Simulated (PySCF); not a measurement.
Isomers of C6H9P.

All values: PBE0/pcSseg-1 (PySCF) at PBE0-D3(BJ)/def2-SVP geometries, gas phase, one conformer each.

(1) Rank by the highest Hirshfeld charge on any atom, lowest value first.
A. `[CH2:1]=[CH:2][C@@H:3]1[PH:4][C@H:5]1[CH:6]=[CH2:7]` with C1–C2–C3–P4 -134°, P4–C5–C6–C7 -131°
B. `Cc1cc[pH]c1C`
C. `Cc1ccp(C)c1`
D. `[CH2:1]=[CH:2][P:3]([CH3:4])[C:5]#[C:6][CH3:7]` with C1–C2–P3–C4 24°

(2) Rank by HOMO–LUMO gap, lowest first.
A. `[CH:1]#[C:2][P:3]([CH3:4])[C:5](=[CH2:6])[CH3:7]` with C2–P3–C5–C6 -12°
B. `Cp1cc(cc1)C`
C. `[CH2:1]=[CH:2][P:3]([CH3:4])[C:5]#[C:6][CH3:7]` with C1–C2–P3–C4 24°

(3) Rank by the highest IAO charge on any atom, highest value first.
A. `[CH2:1]=[CH:2][P:3]([CH3:4])[C:5]#[C:6][CH3:7]` with C1–C2–P3–C4 24°
B. `[CH:1]#[C:2][P:3]([CH3:4])[C:5](=[CH2:6])[CH3:7]` with C2–P3–C5–C6 -12°
C. `Cc1cc[pH]c1C`
D. `[CH2:1]=[CH:2][C@@H:3]1[PH:4][C@H:5]1[CH:6]=[CH2:7]` with C1–C2–C3–P4 -134°, P4–C5–C6–C7 -131°

Results:

(1) A (+0.075 e), B (+0.114 e), C (+0.155 e), D (+0.175 e).

(2) B (5.42 eV), C (6.17 eV), A (6.33 eV).

(3) A (+0.595 e), B (+0.571 e), C (+0.404 e), D (+0.225 e).

All values together:

| SMILES | μ (D) | HOMO (eV) | LUMO (eV) | lowest IAO charge (e) | highest IAO charge (e) | lowest Hirshfeld charge (e) | highest Hirshfeld charge (e) |
| --- | --- | --- | --- | --- | --- | --- | --- |
| C#CP(C)C(=C)C | 1.28 | -6.51 | -0.17 | -0.598 (C) | +0.571 (P) | -0.158 (C) | +0.180 (P) |
| Cc1cc[pH]c1C | 1.24 | -6.30 | -0.94 | -0.420 (C) | +0.404 (P) | -0.119 (C) | +0.114 (P) |
| C=CP(C)C#CC | 1.55 | -6.27 | -0.10 | -0.604 (C) | +0.595 (P) | -0.158 (C) | +0.175 (P) |
| C=C[C@@H]1P[C@H]1C=C | 0.92 | -6.84 | -0.53 | -0.322 (C) | +0.225 (P) | -0.108 (C) | +0.075 (P) |
| Cc1ccp(C)c1 | 1.18 | -6.47 | -1.05 | -0.592 (C) | +0.573 (P) | -0.154 (C) | +0.155 (P) |

Conformers: `[CH:1]#[C:2][P:3]([CH3:4])[C:5](=[CH2:6])[CH3:7]` with C2–P3–C5–C6 -12°; `[CH2:1]=[CH:2][P:3]([CH3:4])[C:5]#[C:6][CH3:7]` with C1–C2–P3–C4 24°; `[CH2:1]=[CH:2][C@@H:3]1[PH:4][C@H:5]1[CH:6]=[CH2:7]` with C1–C2–C3–P4 -134°, P4–C5–C6–C7 -131°.

Run times: 5 timed runs behind this (PBE0/pcSseg-1 NMR shielding; inputs of 16 atoms) took 18 to 48 s of wall time each (median 30 s), on one thread of various Arm Neoverse and Intel Xeon processors (where recorded). Some hosts were shared, so the times are rough.
